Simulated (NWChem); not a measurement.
System: AlH3OF2; SMILES of its parts O.[F][AlH][F]

NWChem input:

```
start job
memory heap 200 mb stack 900 mb global 1100 mb
geometry units angstroms noautoz
  Al    -0.242658    -0.503040     0.000000
  H     -0.488271    -2.064700     0.000000
  F     -0.473584     0.382840    -1.428837
  F     -0.473584     0.382840     1.428837
  O      1.720492    -0.072455     0.000000
  H      1.794736     0.518767    -0.781543
  H      1.794736     0.518767     0.781543
end
basis spherical
  * library sto-3g
end
dft
  xc xtpss03 ctpss03
  iterations 150
  mulliken
end
task dft energy
```

All runs use the structure optimised with PBE-D3(BJ)/def2-SVP.

Problem. Give the results of this calculation. (TPSS/STO-3G.) Quantities: basis functions; energy (Ha); highest occupied level (eV); orbital gap (eV); dipole (D).

Solution. 
* **number of basis functions**: 27
* **energy (Ha)**: -512.37
* **highest occupied level (eV)**: -1.07
* **orbital gap (eV)**: 6.39
* **dipole (D)**: 3.60
